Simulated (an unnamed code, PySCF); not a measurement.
Two conformers of C4H6S (SMILES C=CSC=C), B3LYP-D3(BJ)/def2-TZVP minima.
Conformer 1 (charge 0, multiplicity 1):
```xyz
11

C      2.27515    -0.31949    -0.09485
C      1.10543     0.05724     0.40943
S      0.16282     1.38706    -0.24097
C     -1.48581     0.82669    -0.03454
C     -1.91168    -0.40458     0.23256
H      2.87410    -1.06909     0.40574
H      2.67438     0.11342    -1.00297
H      0.70415    -0.39053     1.31212
H     -2.18902     1.64352    -0.15208
H     -2.96888    -0.59731     0.35525
H     -1.24063    -1.24694     0.32813
```
Conformer 2 (charge 0, multiplicity 1):
```xyz
11

C      2.6265    -0.1984    -0.3109
C      1.3369    -0.2776    -0.0003
S      0.0673     0.5692    -0.8650
C     -1.3615     0.0688     0.0206
C     -2.5970     0.4482    -0.2886
H      3.3595    -0.7479     0.2630
H      2.9894     0.4053    -1.1329
H      0.9965    -0.8892     0.8273
H     -1.1709    -0.5857     0.8633
H     -2.8113     1.1009    -1.1251
H     -3.4354     0.1065     0.3021
```

No zero-point or thermal terms.

Cores are frozen in the correlated methods. CBS: X⁻³ extrapolation of the correlation energy, Hartree–Fock from the larger set.

Run with the unnamed code with Gaussian orbitals; PySCF for the dispersion terms. Values without a source in brackets are computed.

PBE/def2-TZVPP gives 0.9 kJ/mol for the electronic energy of conformer 2 less that of conformer 1.

Task: Where do these levels fall relative to PBE: PBE-D3(BJ)/def2-TZVPP, r2SCAN/def2-TZVPP, B3LYP/def2-TZVPP, wB97M-V/def2-TZVPP, B2PLYP/def2-TZVPP, MP2/CBS(cc-pV(T+d)Z, cc-pV(Q+d)Z), MP2/CBS(cc-pV(T+d)Z, cc-pV(Q+d)Z) + ΔCCSD(T)/cc-pV(T+d)Z.

Result, as each level's value less PBE's: PBE-D3(BJ)/def2-TZVPP 1.3; r2SCAN/def2-TZVPP 0.8; B3LYP/def2-TZVPP 0.2; wB97M-V/def2-TZVPP 2.9; B2PLYP/def2-TZVPP 2.1; MP2/CBS(cc-pV(T+d)Z, cc-pV(Q+d)Z) 4.6; MP2/CBS(cc-pV(T+d)Z, cc-pV(Q+d)Z) + ΔCCSD(T)/cc-pV(T+d)Z 3.7 kJ/mol. 7 of 7 lie above PBE; the widest gap is to MP2/CBS(cc-pV(T+d)Z, cc-pV(Q+d)Z).
